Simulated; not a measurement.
Values are calculated unless marked as measured or tabulated.
Correlation energies from several functionals, in hartree. Species: No [Rn] 5f14 7s2; Am [Rn] 5f7 7s2; Zr4+ [Kr]; Se+ [Ar] 3d10 4s2 4p3; Zn [Ar] 3d10 4s2. Level of theory: non-relativistic Kohn-Sham, PBE, spin-polarised, spherical densities, point nucleus (a radial shooting solver on a logarithmic mesh with Libxc functionals). Every spin shell is full or empty, so the densities are truly spherical. Functionals are evaluated on that one density, not self-consistently.

| functional | No | Am | Zr4+ | Se+ | Zn |
|---|---|---|---|---|---|
| PW92 | -10.973 | -10.017 | -3.4742 | -2.9851 | -2.6529 |
| VWN5 | -11.016 | -10.056 | -3.4898 | -2.9995 | -2.6653 |
| PZ | -10.987 | -10.021 | -3.4725 | -2.9793 | -2.6488 |
| Wigner | -5.5276 | -5.0428 | -1.9385 | -1.6819 | -1.5846 |
| PBE | -6.6148 | -5.9723 | -1.8551 | -1.5860 | -1.4010 |
| PBEsol | -7.3622 | -6.6658 | -2.1174 | -1.8161 | -1.6077 |
| LYP | -5.6506 | -5.1573 | -1.8258 | -1.5824 | -1.4303 |
| AM05 | -10.394 | -9.4709 | -3.2179 | -2.7579 | -2.4416 |
| OP (B88) | -5.5653 | -5.0639 | -1.7764 | -1.5218 | -1.3753 |
| TPSS | -6.6121 | -5.9702 | -1.8585 | -1.5890 | -1.4054 |
| revTPSS | -6.6612 | -6.0185 | -1.8825 | -1.6133 | -1.4296 |
| Tao-Mo | -6.4960 | -5.8558 | -1.7780 | -1.5143 | -1.3362 |

Timing: 5 timed runs behind this took 0.27 to 0.52 s of wall time each (median 0.29 s), on one thread (processor not recorded).
